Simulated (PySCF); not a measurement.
Computed vibrations of Ra(NO2)2

Ra(NO2)2 (singlet). PySCF 2.14.0, RKS B3LYP, Ra CRENBL with ECP78, O def2-SVP, N def2-SVP; non-relativistic Hamiltonian with scalar-relativistic core potentials where named; density fitting; no spin-orbit coupling. Central differences of gradients.

```xyz
7

Ra    0.0000    0.0000    0.0000
O     0.7515    0.7515    2.5306
O    -0.7515   -0.7515    2.5306
N     0.0000    0.0000    3.2095
O     0.7515   -0.7515   -2.5306
O    -0.7515    0.7515   -2.5306
N     0.0000    0.0000   -3.2095
```

Run from Python with OMP_NUM_THREADS=2. Where DIIS fails, smearing, a level shift and second-order steps follow.
It took 75 s on 2 threads of Arm Neoverse N1, on a shared host.

Problem. What are the harmonic wavenumbers and infrared intensities?

Solution. Modes are labelled in D2d; negative numbers are unstable modes, those under 60 cm⁻¹ near the noise; a finer grid moves soft modes by up to 10 cm⁻¹.
| cm⁻¹ | km/mol | symmetry |
| --- | --- | --- |
| -28 | – | e |
| -28 | – | e |
| 46 | 0.0 | b1 |
| 110 | 0.6 | e |
| 110 | 0.6 | e |
| 211 | 0.0 | a1 |
| 234 | 89.4 | b2 |
| 234 | 0.3 | e |
| 234 | 0.3 | e |
| 830 | 43.9 | b2 |
| 840 | 0.0 | a1 |
| 1315 | 455.9 | e |
| 1315 | 455.9 | e |
| 1373 | 49.5 | b2 |
| 1375 | 0.0 | a1 |

Problem. Is this a minimum?

Solution. Probably not: 2 unstable, though so soft as to be near the noise; the lowest moves the atoms so:
```
Ra   0.01 -0.15  0.00
O   -0.09  0.36 -0.17
O   -0.09  0.36  0.17
N    0.01  0.40  0.00
O    0.05  0.35 -0.19
O    0.05  0.35  0.19
N   -0.05  0.41  0.00
```
